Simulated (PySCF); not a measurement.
# Inner-shell spinors of the heavy atoms in SMILES NC=[Se], CH₃NSe

Geometry:
| atom | x (Å) | y (Å) | z (Å) |
| --- | --- | --- | --- |
| N1 | -0.379 | -0.046 | -0.033 |
| C2 | 0.937 | 0.147 | 0.061 |
| Se3 | 2.198 | -1.083 | -0.188 |
| H4 | -1.041 | 0.700 | 0.136 |
| H5 | -0.730 | -0.972 | -0.254 |
| H6 | 1.205 | 1.183 | 0.314 |

[PySCF 2.14 with density-fitted X2C routines: core levels; PBE0/pcJ-1 (dyall-v2z on Se), isolated molecule, Gaussian nuclear model, PBE0-D3(BJ)/def2-SVP geometry]

Spinor energies are not binding energies: they lack relaxation and carry the functional's self-interaction error, while the splittings of deep shells compare well with spectra.

Task: List the spinor energies −ε of Se3 between 25 eV and 9 keV with their spin–orbit splittings (2c X2C, spin–orbit coupling included (SNSO)).

Result: 
```tsv
shell	−ε (eV)	splitting (eV)
2s	1626.0	
2p1/2	1456.7	41.62
2p3/2	1415.1	
3s	220.55	
3p1/2	162.28	5.97
3p3/2	156.31	
3d3/2	55.89	0.90
3d5/2	54.99
```

Task: What binding energies does ΔSCF with one localised hole give?

Result: 
```json
{"atom": "Se3", "line": "3d5/2", "binding energy (eV)": "60.12", "−ε less binding energy (eV)": "-5.13", "partner line (eV)": "3d3/2 61.02"}
```

−ε falls short of the binding energy where the functional's self-interaction lifts the orbital by more than relaxation lowers the ion. The partner line adds the orbital splitting. Absolute values are off by a few eV, shifts between compounds are better.

The PySCF run behind this (6 atoms in its input) took 44 s of wall time on one thread of Arm Neoverse N1, with a peak memory of 0.78 GiB. The host was shared with other jobs.
